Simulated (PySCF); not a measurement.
PySCF was given this input:
```python
from pyscf import gto, scf, dft

mol = gto.Mole()
mol.atom = '''
    C     1.289200    0.419600    0.226500
    S     0.028800    0.529400   -1.072600
    C    -1.288600   -0.407500   -0.251000
    H     1.536400   -0.623100    0.406000
    H     2.162400    0.951800   -0.134100
    H     0.917200    0.886400    1.134400
    H    -0.946200   -1.419700   -0.053900
    H    -2.133900   -0.426700   -0.929800
    H    -1.565500    0.089800    0.674600
'''
mol.basis = '6-31g**'
mol.charge = 0
mol.spin = 2
mol.verbose = 4
mol.build()

mf = dft.UKS(mol)
mf.xc = 'b3lyp5'
mf = mf.density_fit(auxbasis='def2-universal-jkfit')
mf.kernel()
```

### Question
Estimate the Mulliken (on the basis functions themselves) charges in atom order that DF-B3LYP5/6-31G** (PySCF) returns for this input.

### Answer
C1 -0.46, S2 0.14, C3 -0.46, H4 0.13, H5 0.14, H6 0.13, H7 0.13, H8 0.14, H9 0.13

### Question
What is the computed <S^2> (DF-B3LYP5/6-31G**)?

### Answer
2.003

### Question
Estimate the nuclear repulsion energy that DF-B3LYP5/6-31G** returns for this input.

### Answer
110.9782 Eh

### Question
What total energy does DF-B3LYP5/6-31G** give?

### Answer
-477.6973 Eh

### Question
Predict the number of basis functions from DF-B3LYP5/6-31G**.

### Answer
76

These values belong to a triplet of dimethyl sulfide (`mol.spin = 2`), which is an excited state: the molecule's ground state is a closed-shell singlet. The SCF solution isn't shown to be the lowest triplet either.
